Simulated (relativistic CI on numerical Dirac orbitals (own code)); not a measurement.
**Hs LXXXV: computed level list**

Computed by Dirac-Coulomb-Breit CI, orbitals from a KLI potential per configuration, QED by a radiative potential, unscaled Slater integrals (own radial code, finite nucleus).

Configuration list (outside the closed core [Ne]): 3s²3p⁶3d⁶, 3s²3p⁵3d⁷, 3s²3p⁴3d⁸, 3s3p⁶3d⁷, 3p⁶3d⁸, 3s3p⁵3d⁸, 3s²3p⁶3d⁵4s, 3s²3p⁶3d⁵4p, 3s²3p⁴3d⁷4s, 3s²3p⁶3d⁵4d, 3s²3p⁵3d⁶4s, 3s²3p⁶3d⁵4f, 3s²3p⁴3d⁷4p, 3s²3p⁶3d⁴4s², 3s²3p⁵3d⁶4p, 3s²3p⁴3d⁷4d, 3s²3p⁶3d⁴4s4p, 3s3p⁵3d⁷4s, 3s²3p⁶3d⁵5s, 3s²3p⁵3d⁵4s², 3s3p⁶3d⁶4s, 3s²3p⁶3d⁵5p, 3s²3p⁶3d⁵5f, 3p⁶3d⁷4s, 3s3p⁶3d⁶4p, 3s3p⁶3d⁵4s², 3p⁶3d⁷4p, 3s²3p⁶3d⁵6s, 3p⁶3d⁶4s². Levels of other configurations are missing.

The lowest level is 3s²3p⁶3d⁶ ³F4, with 43 % of that term; Hund's rules for 3s²3p⁶3d⁶ give ⁵D with J = 4, of which the calculation keeps J, while another term leads.

| No. | Configuration | Term | J | E (10³ cm⁻¹) | % | Lifetime (s) |
| --- | --- | --- | --- | --- | --- | --- |
| 1 | 3s²3p⁶3d⁶ | ³F | 4 | 0.0 | 43 |  |
| 2 | 3s²3p⁶3d⁶ | ³P | 2 | 121.7 | 34 | 8.21e+00 |
| 3 | 3s²3p⁶3d⁶ | ³P | 0 | 407.3 | 60 | 2.93e-02 |
| 4 | 3s²3p⁶3d⁶ | ⁵D | 4 | 3267.5 | 47 | 1.41e-09 |
| 5 | 3s²3p⁶3d⁶ | ⁵D | 3 | 3277.2 | 51 | 1.19e-09 |
| 6 | 3s²3p⁶3d⁶ | ³H | 6 | 3339.9 | 62 | 1.58e-05 |
| 7 | 3s²3p⁶3d⁶ | ⁵D | 1 | 3351.4 | 38 | 1.02e-09 |
| 8 | 3s²3p⁶3d⁶ | ³G | 5 | 3354.3 | 63 | 6.69e-09 |
| 9 | 3s²3p⁶3d⁶ | ³F | 2 | 3473.9 | 46 | 2.33e-09 |
| 10 | 3s²3p⁶3d⁶ | ³D | 3 | 3490.0 | 35 | 4.55e-09 |
| 11 | 3s²3p⁶3d⁶ | ³P | 0 | 3601.2 | 50 | 5.57e-07 |
| 12 | 3s²3p⁶3d⁶ | ¹G | 4 | 3680.7 | 51 | 2.03e-07 |
| 13 | 3s²3p⁶3d⁶ | ³F | 3 | 3710.5 | 60 | 6.47e-09 |
| 14 | 3s²3p⁶3d⁶ | ³P | 1 | 3718.3 | 77 | 2.85e-09 |
| 15 | 3s²3p⁶3d⁶ | ¹D | 2 | 3722.7 | 33 | 2.24e-08 |
| 16 | 3s²3p⁶3d⁶ | ⁵D | 2 | 6613.1 | 66 | 6.27e-10 |
| 17 | 3s²3p⁶3d⁶ | ⁵D | 0 | 6646.1 | 68 | 5.55e-10 |
| 18 | 3s²3p⁶3d⁶ | ³H | 4 | 6660.0 | 42 | 8.42e-10 |
| 19 | 3s²3p⁶3d⁶ | ³H | 5 | 6706.2 | 63 | 1.35e-09 |
| 20 | 3s²3p⁶3d⁶ | ⁵D | 3 | 6707.0 | 40 | 8.61e-10 |
| 21 | 3s²3p⁶3d⁶ | ¹I | 6 | 6726.9 | 62 | 2.52e-09 |
| 22 | 3s²3p⁶3d⁶ | ³F | 3 | 6821.5 | 42 | 1.22e-09 |
| 23 | 3s²3p⁶3d⁶ | ³D | 1 | 6840.0 | 51 | 1.00e-09 |
| 24 | 3s²3p⁶3d⁶ | ¹G | 4 | 6843.0 | 47 | 1.85e-09 |
| 25 | 3s²3p⁶3d⁶ | ³F | 2 | 6881.2 | 35 | 1.59e-09 |
| 26 | 3s²3p⁶3d⁶ | ³F | 2 | 7051.9 | 62 | 1.02e-09 |
| 27 | 3s²3p⁶3d⁶ | ³F | 4 | 7113.9 | 63 | 1.71e-09 |
| 28 | 3s²3p⁶3d⁶ | ¹D | 2 | 7336.9 | 68 | 2.13e-09 |
| 29 | 3s²3p⁶3d⁶ | ¹S | 0 | 7596.0 | 74 | 1.79e-09 |
| 30 | 3p⁵3d⁷(4F) | ⁵G° | 6 | 7625.9 | 54 | 1.23e-11 |

Energies count from the lowest computed level; ° marks odd parity; lifetimes are radiative, by E1, M1, E2, M2 decay to levels of this space only. Percentages are summed over parent terms; the parents shown are those of the largest component, closed shells are left out there.

The mean weight of the leading LS term, summed over parents, in these 30 levels is 53 %, and that of the leading jj configuration (from the same eigenvectors) 100 %, so jj coupling describes them better and the LS labels are nominal.

At this charge energies of transitions that change n are usually good to better than 1 %, and those within a shell (Δn = 0) to a few per cent.

LS names give the leading component of a level, which can be under half, so a name can repeat, a term be missing and a line seem to break the LS rules.

Cost: the calculation behind this needed 18 s of wall time on one thread (processor not recorded).
